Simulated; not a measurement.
Reactions of AlBrClHO, SMILES `[OH][Al]([Cl])[Br]`.

Isolated molecules relaxed with PBE0-D4/def2-TZVP; ΔE leaves out vibrations. CBS: MP2 limit from def2 TZ/QZ plus the TZ coupled-cluster correction, frozen cores. This one scheme is used for every species. DFT in def2-TZVPP. def2 core potentials past Kr. For Br, In, Sn outer-core shells are correlated without core-valence functions, which leaves a few kJ/mol of doubt a bond. Scalar relativity is left out up to krypton. One conformer a species, not always the lowest.

```
                                                                                                                                   reaction  CCSD(T)/CBS(def2) (eV)
                                                              `[OH][Al]([Cl])[Br]` + `N[SiH](F)CO` → `O[CH2][Al]([OH])[Cl]` + `N[SiH](F)Br`                    0.68
                                                                                    `[OH][Al]([Cl])[Br]` + H₂O → `[OH][Al]([OH])[Br]` + HCl                    0.27
                                                                                    `[OH][Al]([Cl])[Br]` + H₂S → `[SH][Al]([Cl])[Br]` + H₂O                    0.19
                                                                                     `[OH][Al]([Cl])[Br]` + H–F → `[F][Al]([Cl])[Br]` + H₂O                   -0.43
                                                                                   `[OH][Al]([Cl])[Br]` + NH₃ → `[NH2][Al]([OH])[Br]` + HCl                       ?
                                                  `[OH][Al]([Cl])[Br]` + `[OH][In]([Cl])[Cl]` → `[OH][Al]([Cl])[Cl]` + `[OH][In]([Cl])[Br]`                   -0.21
                                                                                          `[OH][Al]([Cl])[Br]` + H₂ → `[OH][AlH][Cl]` + HBr                    1.41
`[OH][Al]([Cl])[Br]` + `[OH][Sn-]1[O]C(C(F)(F)F)=CC(C(F)(F)F)=[O+]1` → `[OH][Al-]1([Cl])[O]C(C(F)(F)F)=CC(C(F)(F)F)=[O+]1` + `[OH][Sn][Br]`                       ?
                                                                `[OH][Al]([Cl])[Br]` + `C[SiH](N)N` → `[NH2][Al]([OH])[Br]` + `C[SiH](N)Cl`                    0.15
                                         `[OH][Al]([Cl])[Br]` + `[SiH3]O[SiH](Br)O[SiH3]` → `[SiH3][O][Al]([Cl])[Br]` + `O[SiH](Br)O[SiH3]`                       ?
```

Question: Fill in the missing values. (An estimate is asked.)

Answer: the program gave: `[OH][Al]([Cl])[Br]` + NH₃ → `[NH2][Al]([OH])[Br]` + HCl: +0.73 eV; `[OH][Al]([Cl])[Br]` + `[OH][Sn-]1[O]C(C(F)(F)F)=CC(C(F)(F)F)=[O+]1` → `[OH][Al-]1([Cl])[O]C(C(F)(F)F)=CC(C(F)(F)F)=[O+]1` + `[OH][Sn][Br]`: -0.86 eV; `[OH][Al]([Cl])[Br]` + `[SiH3]O[SiH](Br)O[SiH3]` → `[SiH3][O][Al]([Cl])[Br]` + `O[SiH](Br)O[SiH3]`: -0.02 eV.

Largest T1 diagnostic: 0.016, for `[OH][Sn-]1[O]C(C(F)(F)F)=CC(C(F)(F)F)=[O+]1`.

Wall times of runs on species here (2 to 18 atoms): PBE0-D4/def2-TZVPP single point (27 runs), 0.05 to 8.6 s each on 2 to 11 threads, plus one NVIDIA H100 GPU for 3 of the runs; PBE0-D4/def2-TZVP relaxation (27 runs), 0.15 s to 4.5 min each on 2 to 11 threads, plus one NVIDIA H100 GPU for 4 of the runs; CCSD(T)/def2-TZVPP single point (27 runs), 0.1 s to 3.7 min each on 2 to 11 threads, plus one NVIDIA H100 GPU for 5 of the runs; PBE0-D4/def2-TZVP vibrational analysis (23 runs), 0.15 s to 3.2 min each on 2 to 4 threads, plus one NVIDIA H100 GPU for one of the runs. They ran on various AMD EPYC, Arm Neoverse and Intel Xeon processors (where recorded). Some hosts and some GPUs were shared with other jobs. The program was a development build.
